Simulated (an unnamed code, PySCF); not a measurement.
F6Sb (SMILES [F][Sb-]([F])([F])([F])([F])[F]), charge -1, singlet, geometry from GFN2-xTB. Base run: CASSCF(2,4)/STO-3G (all electrons, no relativity) run with PySCF.

Input for PySCF:
```python
from pyscf import gto, scf, mcscf
import numpy

mol = gto.Mole()
mol.atom = '''
    F    -0.439964   -1.344991   -1.294960
    Sb   -0.000000   -0.000000   -0.000000
    F     1.861429   -0.212713   -0.411491
    F     0.144926   -1.351016    1.353974
    F    -0.144926    1.351016   -1.353974
    F     0.439964    1.344991    1.294960
    F    -1.861429    0.212713    0.411491
'''
mol.basis = 'sto-3g'
mol.charge = -1
mol.spin = 0
mol.verbose = 3
mol.build()

mf = scf.RHF(mol)
mf.kernel()
mc = mcscf.CASSCF(mf, 4, 2)
mc.fix_spin_(ss=0.0)
mc.kernel()
occ = numpy.linalg.eigvalsh(mc.fcisolver.make_rdm1(mc.ci, mc.ncas, mc.nelecas))[::-1]
ss = mc.fcisolver.spin_square(mc.ci, mc.ncas, mc.nelecas)[0]
print('natural occupations', occ.round(4), ' <S^2>', round(ss, 4))
```

Programs used: unnamed code, PySCF; a row that names a program was run with it.

The base run was repeated with changes; each row names its change, and settings that it needs were set with it.

| change | ΔE vs base (kcal/mol) | natural occupations | <S^2> of the state |
|---|---|---|---|
| base | 0.000 | 1.99 0.01 0.00 0.00 | 0.00 |
| code = unnamed; correction = SC-NEVPT2, all electrons | ___ | - | - |
| orbitals = fixed (CASCI) | 1.32 | 1.99 0.01 0.01 0.00 | 0.00 |
| solver = newton | 0.000 | 1.99 0.01 0.00 0.00 | 0.00 |
| start = MP2 natural orbitals | -3.26 | 1.98 0.02 0.00 0.00 | 0.00 |
| fix_spin_ = off | 0.000 | 1.99 0.01 0.00 0.00 | 0.00 |
| state_average = 2 states | ___ | - | - |
| active space = 4 electrons, 4 orbitals | -12.31 | 1.98 1.97 0.03 0.01 | 0.00 |
| correction = SC-NEVPT2 | -55.89 | 1.99 0.01 0.00 0.00 | 0.00 |
| orbitals = fixed (CASCI); correction = SC-NEVPT2 | ___ | 1.99 0.01 0.01 0.00 | 0.00 |
| code = unnamed | -3.26 | - | - |

Fill in the missing entries.


- code = unnamed; correction = SC-NEVPT2, all electrons, ΔE vs base (kcal/mol): -54.23
- state_average = 2 states, ΔE vs base (kcal/mol): 2.02
- orbitals = fixed (CASCI); correction = SC-NEVPT2, ΔE vs base (kcal/mol): -55.24

Active orbitals are taken around the Fermi level unless the row says otherwise; CASSCF can end in different local minima, and two programs can end on different orbitals. State-averaged rows give the lowest state.

The unnamed code warned in this series: the state or the total is in doubt.
